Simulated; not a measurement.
`O[SiH]1OC[SiH2]1` + SiH₄ → `[SiH3][SiH]1OC[SiH2]1` + H₂O  (formal exchange of groups at the Si–O bond)

Calculated with an electronic-structure code (gas phase, PBE0-D4/def2-TZVP geometries, no zero-point term in ΔE). CCSD(T)/CBS is the MP2 limit (def2-TZVPP, def2-QZVPP) plus CCSD(T) − MP2 in def2-TZVPP, frozen cores. This one scheme is used for every species. Functionals use def2-TZVPP. HSE06 is defined as in plane-wave codes. One conformer a species, not always the lowest.

`O[SiH]1OC[SiH2]1`:

Cartesian coordinates in Å:
```
O -1.731 -0.264 -1.598
Si -0.524 0.574 -0.867
O 0.968 -0.165 -0.918
C 1.258 -0.636 0.420
Si -0.208 0.146 1.391
H -1.958 -0.029 -2.499
H -0.444 1.911 -1.517
H 1.274 -1.729 0.432
H 2.246 -0.276 0.720
H 0.194 1.264 2.286
H -1.074 -0.796 2.150
```

SiH₄:

Cartesian coordinates in Å:
```
Si 0.000 0.000 0.000
H 0.321 -1.026 -1.024
H -1.273 0.675 -0.358
H 1.093 1.003 0.055
H -0.141 -0.651 1.327
```

`[SiH3][SiH]1OC[SiH2]1`:

```xyz
13

Si    1.194    2.084    0.545
Si    0.812   -0.216    0.325
O     0.532   -0.686   -1.264
C    -0.785   -1.280   -1.297
Si   -1.331   -1.094    0.542
H     1.325    2.408    1.993
H     0.047    2.850   -0.013
H     2.439    2.507   -0.152
H     1.954   -0.962    0.932
H    -0.709   -2.318   -1.635
H    -1.414   -0.738   -2.009
H    -1.575   -2.370    1.267
H    -2.488   -0.186    0.764
```

H₂O:

```xyz
3

O    -0.153   -0.341   -0.109
H    -0.329    0.524   -0.484
H     0.482   -0.183    0.593
```

```tsv
species	HSE06-D4 energy (Eh)
`O[SiH]1OC[SiH2]1`	-770.83781
SiH₄	-291.75035
`[SiH3][SiH]1OC[SiH2]1`	-986.17578
H₂O	-76.37741
```

(1) Work out ΔE.

Largest T1 diagnostic among the species: 0.014.

## Answers

(1) ΔE = (-986.17578) + (-76.37741) − (-770.83781) − (-291.75035) = 0.03497 Eh = +91.8 kJ/mol. CCSD(T)/CBS gives +105.4 kJ/mol.

The D4 term adds −6.4 kJ/mol with B3LYP and −3.9 kJ/mol with PBE0; it sums over pairs of atoms, weighted by their polarisabilities, and B3LYP, whose exchange is more repulsive, gets the larger term. From PBE to PBE0 (25 % exact exchange), in def2-TZVPP and without D4, ΔE moves by +4.7 kJ/mol. In def2-TZVPP, CCSD(T) changes the Hartree–Fock value by −22.8 kJ/mol (the triples alone add −2.9 kJ/mol) and MP2 changes it by −17.4 kJ/mol.

B3LYP here is the variant with VWN-RPA as its local correlation; programs differ in this.

Wall-clock times of runs on species here (3 to 13 atoms): PBE0-D4/def2-TZVPP single point (4 runs), 0.2 to 4.8 s each on 2 to 4 threads; CCSD(T)/def2-QZVPP single point (2 runs), 1.4 to 12 s each on 2 threads; PBE0-D4/def2-TZVP relaxation (4 runs), 0.8 to 49 s each on 2 to 4 threads; CCSD(T)/def2-TZVPP single point (4 runs), 0.3 s to 4.7 min each on 2 to 4 threads; MP2/def2-QZVPP single point (2 runs), 13 to 34 s each on 4 threads; PBE0-D4/def2-TZVP vibrational analysis (4 runs), 0.8 s to 2.5 min each on 2 to 4 threads. They ran on Arm Neoverse V1 or Intel Xeon 6975P-C (where recorded). Some hosts were shared, so the times are rough. The program was a development build.
